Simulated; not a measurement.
Saddle point of CH$_{9}$ClSi$_{2}$, closed shell (Si₂H₅Cl ([SiH3][SiH2][Cl]) + CH₄ → CH₈Si₂ ([CH3][SiH2][SiH3]) + HCl; bonds formed: Si1–C7, Cl2–H6; bonds broken: Si1–Cl2, H6–C7), PBE0-D4/def2-TZVP structure:

Si1  (-0.377, -0.498, -0.623)
Cl2  (2.243, -0.142, -0.330)
H3  (0.045, -1.070, -1.915)
H4  (-1.848, -0.239, -0.782)
Si5  (0.034, -1.493, 1.438)
H6  (0.778, 0.901, -0.553)
C7  (-0.189, 1.648, -0.692)
H8  (0.472, -0.428, 2.373)
H9  (-1.237, -2.078, 1.962)
H10  (1.046, -2.561, 1.292)
H11  (0.585, 2.425, -0.663)
H12  (-0.861, 1.818, 0.147)
H13  (-0.691, 1.717, -1.655)
(Å)

Energies are electronic, without zero-point energy. Barriers and step energies count from the start structure reached by relaxing down the imaginary mode; all methods use the PBE0-D4 structures, on which another method's saddle can fall below an end. Computed with an electronic-structure code (basis: def2-TZVPP, with def2-QZVPP for the basis limit); correlated methods freeze the cores. B3LYP uses VWN-RPA correlation. Extrapolation: Hartree–Fock as exp(−7.88 √X), correlation as X^−2.97.

```tsv
method	barrier (kJ/mol)	step energy (kJ/mol)
SPW92	?	80.1
PBE-D4	?	90.3
BLYP-D4	247.1	95.0
r2SCAN-D4	242.5	96.8
B97M-V	261.9	97.4
PBE0-D4	242.7	93.4
B3LYP-D4	258.9	97.5
r2SCAN0-D4	252.0	98.0
BHLYP-D4	277.2	102.6
CAM-B3LYP-D4	265.9	96.7
wB97X-V	263.8	97.0
wB97M-V	254.9	96.4
B2PLYP	268.7	99.2
PBE-QIDH	256.6	96.5
RPA on PBE	271.2	92.1
HF	?	113.4
MP2	261.1	96.7
CCSD	279.1	94.8
CCSD(T)	268.1	92.9
```

Problem. Fill in the withheld barriers. (To be estimated.)

Solution. Computed: PBE-D4 227.1; SPW92 192.2; HF 331.4 kJ/mol. Each is the energy of the saddle less that of the start structure, by the same method.

For comparison, the barrier by CCSD(T) at an estimated basis limit (MP2 extrapolated from triple and quadruple zeta, plus CCSD(T) − MP2 in triple zeta) is 261.4 kJ/mol.

The T1 diagnostic stays at or below 0.012.

Labels in which every atom is bracketed show which atoms are joined, not bond orders.

For scale, one of the runs: CCSD(T)/def2-TZVPP, 283 basis functions, launched by `dft run in.yaml --threads 8 --pin off --events-out ev --progress --plain --max-ram 19148MiB`. Hardware: 8 CPU threads of an Intel Xeon Platinum 8488C, shared host. Wall time 76 s; peak host memory 7.6 GiB.
